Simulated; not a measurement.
Sn38+, 12 electrons, occupied as [He] 2s2 2p5.75 3s2 3p0.25 (fractional occupations, a model configuration).

Calculated with a radial shooting solver on a logarithmic mesh with Libxc functionals: Dirac Kohn-Sham, LDA (Slater exchange, Perdew-Wang correlation), spin-unpolarised, spherical densities, finite nucleus; open shells are shared between the two j in proportion to 2j + 1; Fermi nuclear charge, rms radius 4.6519 fm.

Energy parts (eV):
| part | energy |
|---|---|
| total | -132719.677 |
| kinetic | 141124.038 |
| electron-nucleus | -287406.037 |
| Hartree | 15849.514 |
| exchange-correlation | -2287.192 |

Orbitals (lengths in bohr, moments of r in powers of bohr):
| orbital | occ. | eigenvalue (eV) | <1/r> | small-component weight |
|---|---|---|---|---|
| 1s1/2 | 2 | -31359.91 | 53.06 | 3.37e-02 |
| 2s1/2 | 2 | -6619.270 | 12.54 | 7.40e-03 |
| 2p1/2 | 1.91667 | -6370.438 | 12.49 | 7.38e-03 |
| 2p3/2 | 3.83333 | -6130.459 | 11.65 | 7.07e-03 |
| 3s1/2 | 2 | -2660.277 | 5.111 | 2.85e-03 |
| 3p1/2 | 0.0833333 | -2573.584 | 5.055 | 2.80e-03 |
| 3p3/2 | 0.166667 | -2512.100 | 4.833 | 2.73e-03 |

The highest occupied level is 3p3/2 at -2512.1 eV. The density falls to 0.001 e/bohr^3 at r = 0.78 bohr. Summed over all electrons, <r^2> = 0.3422 bohr^2, which gives a Langevin (diamagnetic) susceptibility term of -0.271 x 10^-6 cm^3/mol. The electron density at the nucleus is 1.917e+05 e/bohr^3.

Cost: the run behind this took 0.09 s of wall time on one thread (processor not recorded).
